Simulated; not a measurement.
`CC[SiH2]CC` + `OB(O)[TeH]` → `CC[Te]B(O)O` + `CC[SiH3]`  (substitution at a C–Si bond)

Calculated with an electronic-structure code (gas phase, PBE0-D4/def2-TZVP geometries, no zero-point term in ΔE). CCSD(T)/CBS adds triple-zeta CCSD(T) − MP2 to the extrapolated MP2 energy (def2 sets, frozen cores). DFT in def2-TZVPP. B3LYP here is the variant with VWN-RPA as its local correlation; programs differ in this. def2 core potentials past Kr. For Te outer-core shells are correlated without core-valence functions, which leaves a few kJ/mol of doubt a bond. Each species was taken in one conformer, which may not be the lowest.

```csv
level,ΔE (kJ/mol)
ωB97X-V,23.3
B2PLYP,18.8
B3LYP,21.0
MP2/def2-TZVPP,14.7
CCSD(T)/def2-TZVPP,18.4
HF/def2-QZVPP,25.4
HF/CBS(def2),25.4
CCSD/CBS(def2),18.8
```

Question: What does CCSD(T)/CBS give? (An estimate is asked.)

Answer: The calculation gave: +16.5 kJ/mol. The listed levels differ from it by 6.8, 2.3, 4.5, -1.8, 1.9, 8.9, 8.9, 2.3 kJ/mol.

Largest T1 diagnostic among the species: 0.012.

In def2-TZVPP, CCSD(T) changes the Hartree–Fock value by −6.9 kJ/mol (the triples alone add −2.3 kJ/mol) and MP2 changes it by −10.6 kJ/mol.

CCSD(T)/CBS has its own doubt, a few kJ/mol and more with outer-core shells, so smaller differences from it don't rank the levels.

Wall times of runs on species here (7 to 17 atoms): PBE0-D4/def2-TZVPP single point (4 runs), 2.4 to 6.5 s each on 2 to 4 threads, plus one NVIDIA H100 GPU for one of the runs; PBE0-D4/def2-TZVP vibrational analysis (2 runs), 92 s to 1.7 min each on 2 threads. They ran on AMD EPYC 7R13 or Arm Neoverse V2 (where recorded). Some hosts and some GPUs were shared, so the times are rough. The program was a development build.
